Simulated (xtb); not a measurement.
Species: HBCl, SMILES `[BH-]Cl` (charge -1, multiplicity 3).

Q: Give a relaxed geometry from GFN2-xTB (xtb).

A: Several could match; the one computed here: the end point of this relaxation (other conformers can exist; outside a Z-matrix the atoms follow the SMILES, hydrogens last).
Cartesian coordinates (Å) in one orientation:
```xyz
3

B     -0.361     0.540     0.000
Cl     1.524    -0.168     0.000
H     -1.163    -0.372     0.000
```
